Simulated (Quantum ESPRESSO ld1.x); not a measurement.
Q: All-electron atom: U37+ in [Kr] 4d10 4f9. Method: Dirac Kohn-Sham, PBEsol, spin-unpolarised, spherical densities, point nucleus; open shells fill j = l - 1/2 first; computed with ld1.x of Quantum ESPRESSO 7.5. Some entries of the table are withheld. Estimate them.

| orbital | occ. | eigenvalue (hartree) | <1/r> (bohr^-1) |
|---|---|---|---|
| 1s1/2 | 2 | -4305.20 | 123.0 |
| 2s1/2 | 2 | -843.910 | 31.09 |
| 2p1/2 | 2 | -815.464 | 30.97 |
| 2p3/2 | 4 | -674.686 | 22.79 |
| 3s1/2 | 2 | -248.845 | 11.34 |
| 3p1/2 | 2 | (1) | (2) |
| 3p3/2 | 4 | (3) | (4) |
| 3d3/2 | 4 | -183.196 | 8.965 |
| 3d5/2 | 6 | -176.558 | 8.530 |
| 4s1/2 | 2 | -96.3398 | 5.005 |
| 4p1/2 | 2 | -90.5549 | (5) |
| 4p3/2 | 4 | -81.3635 | (6) |
| 4d3/2 | 4 | -72.2234 | 4.020 |
| 4d5/2 | 6 | -70.4541 | 3.872 |
| 4f5/2 | 6 | -58.7340 | (7) |
| 4f7/2 | 3 | -58.2327 | (8) |
| 5s1/2 | 0 | -49.5720 | 2.594 |
| 5p1/2 | 0 | (9) | 2.526 |
| 5p3/2 | 0 | (10) | 2.255 |

A: 
(1) 3p1/2 eigenvalue (hartree): -236.008
(2) 3p1/2 <1/r> (bohr^-1): 11.22
(3) 3p3/2 eigenvalue (hartree): -203.360
(4) 3p3/2 <1/r> (bohr^-1): 9.066
(5) 4p1/2 <1/r> (bohr^-1): 4.902
(6) 4p3/2 <1/r> (bohr^-1): 4.170
(7) 4f5/2 <1/r> (bohr^-1): 3.661
(8) 4f7/2 <1/r> (bohr^-1): 3.607
(9) 5p1/2 eigenvalue (hartree): -46.9767
(10) 5p3/2 eigenvalue (hartree): -43.6732

Run time: the calculation behind this took 0.92 s of wall time on one thread (processor not recorded).
